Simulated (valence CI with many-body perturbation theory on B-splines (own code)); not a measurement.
## Level structure of At12+

Method: valence CI with perturbative core correlation (CI+MBPT): five valence electrons over a frozen Dirac-Fock core [Xe] 4f14, radial functions for each j: 7 s, 7 p, 8 d, 6 f, 4 g, 1 h, with the one-electron correlation potential Σ1 (screened to all orders), the two-electron term Σ2, the three-electron term Σ3, Breit, model QED; selected single and double excitations, second order for the rest, scaled by the run's own slope (own B-spline code, finite nucleus).

No measured spectrum was set against this ion. As an estimate, terms of the open shell hold to 2 to 4 % of their energy, and close levels can change places. Among the levels kept, up to 970 cm⁻¹ of a level comes from second order outside the variational space, and about a tenth of that is noise between levels of different J, which matters for small intervals. Excitations out of the core, of the other parity, are not computed and may begin above about 56.7 eV (a cautious bound); beyond it only levels of the ground parity were kept, without lifetimes.

Levels 1 to 45 of 100, with energies above the lowest level, (5d3/2^4 5d5/2) J=5/2. "Leading %" is the weight of the configuration and term that name the level; weights of strongly mixed levels are sums over their largest components and can fall short. In the jj column 3d3/2^4 stands for four electrons in 3d with j = 3/2.

| No. | Configuration | Term | J | E (eV) | Leading % | Second component | g | Leading jj |
| --- | --- | --- | --- | --- | --- | --- | --- | --- |
| 1 | 5d5 | 6S | 5/2 | 0.000 | 38 | 30 % 5d5 4P | 1.596 | 5d3/2^4 5d5/2 (71 %) |
| 2 | 5d5 | 6S | 5/2 | 3.252 | 32 | 25 % 5d5 2F | 1.229 | 5d3/2^3 5d5/2^2 (61 %) |
| 3 | 5d5 | 4G | 7/2 | 5.259 | 42 | 21 % 5d5 4D | 1.150 | 5d3/2^3 5d5/2^2 (96 %) |
| 4 | 5d5 | 4D | 3/2 | 5.455 | 44 | 33 % 5d5 4P | 1.250 | 5d3/2^3 5d5/2^2 (95 %) |
| 5 | 5d5 | 4G | 11/2 | 5.695 | 48 | 34 % 5d5 2H | 1.147 | 5d3/2^3 5d5/2^2 (93 %) |
| 6 | 5d5 | 4G | 9/2 | 6.195 | 49 | 19 % 5d5 4F | 1.156 | 5d3/2^3 5d5/2^2 (85 %) |
| 7 | 5d5 | 4D | 5/2 | 6.390 | 38 | 22 % 5d5 4G | 1.134 | 5d3/2^3 5d5/2^2 (72 %) |
| 8 | 5d5 | 4P | 1/2 | 6.745 | 53 | 26 % 5d5 4D | 1.786 | 5d3/2^3 5d5/2^2 (76 %) |
| 9 | 5d5 | 2F | 7/2 | 7.546 | 33 | 25 % 5d5 4F | 1.117 | 5d3/2^3 5d5/2^2 (87 %) |
| 10 | 5d5 | 2D | 5/2 | 8.505 | 36 | 17 % 5d5 4G | 1.228 | 5d3/2^2 5d5/2^3 (63 %) |
| 11 | 5d5 | 2D | 3/2 | 9.305 | 51 | 26 % 5d5 4F | 0.790 | 5d3/2^3 5d5/2^2 (64 %) |
| 12 | 5d5 | 4D | 7/2 | 9.386 | 49 | 31 % 5d5 4G | 1.215 | 5d3/2^2 5d5/2^3 (91 %) |
| 13 | 5d5 | 2I | 11/2 | 9.693 | 56 | 39 % 5d5 4G | 1.067 | 5d3/2^2 5d5/2^3 (94 %) |
| 14 | 5d5 | 4G | 9/2 | 10.033 | 44 | 42 % 5d5 2G | 1.149 | 5d3/2^2 5d5/2^3 (86 %) |
| 15 | 5d5 | 4D | 1/2 | 10.177 | 71 | 17 % 5d5 4P | 0.673 | 5d3/2^2 5d5/2^3 (92 %) |
| 16 | 5d5 | 4P | 3/2 | 10.626 | 52 | 32 % 5d5 4F | 1.201 | 5d3/2^2 5d5/2^3 (92 %) |
| 17 | 5d5 | 2I | 13/2 | 10.669 | 99 |  | 1.076 | 5d3/2^2 5d5/2^3 (99 %) |
| 18 | 5d5 | 2F | 5/2 | 10.924 | 41 | 23 % 5d5 4D | 1.012 | 5d3/2^2 5d5/2^3 (88 %) |
| 19 | 5d5 | 2H | 9/2 | 11.991 | 51 | 47 % 5d5 4F | 1.111 | 5d3/2^2 5d5/2^3 (99 %) |
| 20 | 5d5 | 2G | 7/2 | 12.233 | 60 | 34 % 5d5 2F | 0.994 | 5d3/2^2 5d5/2^3 (97 %) |
| 21 | 5d5 | 4F | 5/2 | 12.411 | 57 | 22 % 5d5 2D | 1.037 | 5d3/2^2 5d5/2^3 (92 %) |
| 22 | 5d5 | 2D | 3/2 | 12.969 | 86 | 7 % 5d5 4F | 0.819 | 5d3/2^2 5d5/2^3 (64 %) |
| 23 | 5d5 | 2S | 1/2 | 13.499 | 47 | 27 % 5d5 4P | 1.858 | 5d3/2^2 5d5/2^3 (61 %) |
| 24 | 5d5 | 2F | 7/2 | 13.535 | 44 | 38 % 5d5 2G | 1.060 | 5d3/2^2 5d5/2^3 (85 %) |
| 25 | 5d5 | 4P | 5/2 | 14.319 | 35 | 27 % 5d5 2F | 1.235 | 5d3/2 5d5/2^4 (84 %) |
| 26 | 5d5 | 2G | 9/2 | 14.744 | 64 | 19 % 5d5 2H | 1.104 | 5d3/2^2 5d5/2^3 (81 %) |
| 27 | 5d5 | 4F | 7/2 | 15.676 | 33 | 31 % 5d5 2F | 1.195 | 5d3/2 5d5/2^4 (96 %) |
| 28 | 5d5 | 2H | 11/2 | 16.189 | 61 | 26 % 5d5 2I | 1.070 | 5d3/2 5d5/2^4 (97 %) |
| 29 | 5d5 | 2D | 3/2 | 16.306 | 51 | 22 % 5d5 4D | 0.903 | 5d3/2 5d5/2^4 (83 %) |
| 30 | 5d5 | 2D | 5/2 | 17.092 | 64 | 23 % 5d5 2F | 1.134 | 5d3/2 5d5/2^4 (49 %) |
| 31 | 5d5 | 2P | 3/2 | 17.438 | 78 | 16 % 5d5 2D | 1.215 | 5d3/2^2 5d5/2^3 (85 %) |
| 32 | 5d5 | 2G | 9/2 | 17.478 | 73 | 11 % 5d5 2H | 1.112 | 5d3/2 5d5/2^4 (79 %) |
| 33 | 5d5 | 2D | 5/2 | 18.138 | 64 | 23 % 5d5 2F | 1.109 | 5d3/2 5d5/2^4 (39 %) |
| 34 | 5d5 | 2G | 7/2 | 18.516 | 66 | 26 % 5d5 2F | 0.977 | 5d3/2 5d5/2^4 (88 %) |
| 35 | 5d5 | 2P | 1/2 | 20.161 | 71 | 23 % 5d5 2S | 1.015 | 5d3/2 5d5/2^4 (75 %) |
| 36 | 5d5 | 2D | 3/2 | 22.521 | 77 | 17 % 5d5 2P | 0.881 | 5d3/2 5d5/2^4 (87 %) |
| 37 | 5d5 | 2D | 5/2 | 22.695 | 64 | 15 % 5d5 2F | 1.164 | 5d5/2^5 (70 %) |
| 38 | 5d4.6s | 4P | 1/2 | 51.590 | 41 | 36 % 5d4.6s 6D | 2.548 | 5d3/2^4 6s (87 %) |
| 39 | 5d4.6s | 6D | 3/2 | 54.635 | 68 | 24 % 5d4.6s 4P | 1.785 | 5d3/2^3 5d5/2 6s (89 %) |
| 40 | 5d4.6s | 4D | 1/2 | 56.050 | 42 | 31 % 5d4.6s 2P | 1.056 | 5d3/2^3 5d5/2 6s (85 %) |
| 41 | 5d4.6s | 6D | 5/2 | 56.286 | 69 | 9 % 5d4.6s 4D | 1.541 | 5d3/2^3 5d5/2 6s (62 %) |
| 42 | 5d4.6s | 6D | 7/2 | 57.012 | 45 | 22 % 5d4.6s 4F | 1.343 | 5d3/2^3 5d5/2 6s (72 %) |
| 43 | 5d4.6s | 4F | 9/2 | 57.091 | 34 | 26 % 5d4.6s 6D | 1.283 | 5d3/2^3 5d5/2 6s (85 %) |
| 44 | 5d4.6s | 4D | 3/2 | 57.893 | 53 | 16 % 5d4.6s 4F | 1.072 | 5d3/2^3 5d5/2 6s (81 %) |
| 45 | 5d4.6s | 4H | 7/2 | 57.994 | 30 | 17 % 5d4.6s 2F | 1.011 | 5d3/2^3 5d5/2 6s (86 %) |

The ionisation energy to 5d4 3P_0 of the next ion comes out as 236.55 eV (NIST: 236 ± 3 eV (theoretical)). All 100 levels together are meant to be complete up to 56.659 eV.

Run time: the calculation behind this needed 26 min (wall time) on one thread of Intel Xeon at 2.3 GHz. The host was shared with other jobs.
